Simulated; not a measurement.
All-electron atom: C I in [He] 2s2 2p2. Method: non-relativistic Kohn-Sham, Wu-Cohen GGA, spin-unpolarised, spherical densities, point nucleus; computed with a radial shooting solver on a logarithmic mesh with Libxc functionals.

Normalised radial functions P(r) = r R(r), r in bohr:

```
   r/bohr * 1s, o 2s (the largest magnitude, 1.72, reaches the edge; | marks zero, & curves that meet)
  0.01964                             | o     *
  0.02418                             | o      *
  0.03002                             | o        *
  0.03696                             |  o         *
  0.04587                             |  o           *
  0.05692                             |   o             *
  0.07009                             |   o               *
  0.08698                             |    o                *
    0.108                             |    o                   *
   0.1329                             |    o                    *
    0.165                             |    o                     *
   0.2047                             |    o                     *
   0.2521                             |   o                    *
   0.3128                             | o                   *
   0.3852                             o                 *
    0.478                          o  |             *
   0.5933                       o     |        *
   0.7305                    o        |    *
   0.9066                 o           |  *
    1.125                o            |*
    1.385                o            *
    1.719                  o          *
    2.134                    o        *
    2.627                       o     *
    3.261                          o  *
    4.015                           o *
    4.983                            o*
    6.184                             &
```

1s: eigenvalue -272.66 eV, 0 radial nodes, <r> = 0.271 bohr, 90 % of the charge inside 0.487 bohr. 2s: eigenvalue -13.655 eV, 1 radial node at r = 0.377 bohr, <r> = 1.57 bohr, 90 % of the charge inside 2.52 bohr.

The run behind this took 0.05 s on one thread (processor not recorded).
